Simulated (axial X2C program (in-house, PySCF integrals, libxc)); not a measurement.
## Levels of DsH by electron attachment to DsH⁺ (EOM-EA-CCSD)

Computed with an axial X2C code built on PySCF integrals: two-component X2C with atomic mean-field Coulomb and Gaunt terms, Gaussian nuclei, basis Ds dyall-acv3z, H dyall-av3z with contracted cores.

R = 1.691 Å (1.090 times 1.551 Å, the PBE0 minimum at charge 0 for the lowest determinant).

Levels of DsH obtained by attaching an electron to DsH⁺:

| Ω | binding energy (eV) | above lowest (cm⁻¹) | attached spinor | one-particle weight |
| --- | --- | --- | --- | --- |
| 5/2 | 9.398 | 0 | 99% Ds dδ | 0.92 |
| 1/2 | 7.556 | 14856 | 41% Ds pσ, 18% Ds pπ, 15% Ds dσ | 0.96 |
| 1/2 | 5.379 | 32416 | 63% Ds pπ, 11% Ds pσ, 10% H pπ | 0.87 |

This point took 22 s on 1 thread of Intel(R) Xeon(R) Processor @ 2.30GHz, on a shared host.

Reference electrons by ω block (each with its −ω partner): 1/2: 29, 3/2: 17, 5/2: 7, 7/2: 2. 10 electrons of DsH⁺ correlated (inner shells frozen), 92 natural virtual spinors (a truncated set); levels can be off by some tenths of an eV. Roots sought by Ω: (1/2: 5, 3/2: 4, 5/2: 2, 7/2: 1); the list ends where they run out and leaves out roots under 60 % one-particle weight. The solver can skip a root, and states that need a further excitation, which the method places far too high, are missing though they may lie low or lowest. T1 of the reference 0.023 (Lee–Taylor). The reference was not checked to be the lowest state of its species. Number of frozen shells: Ds 6 s, 5 p, 3 d, 2 f; H none.
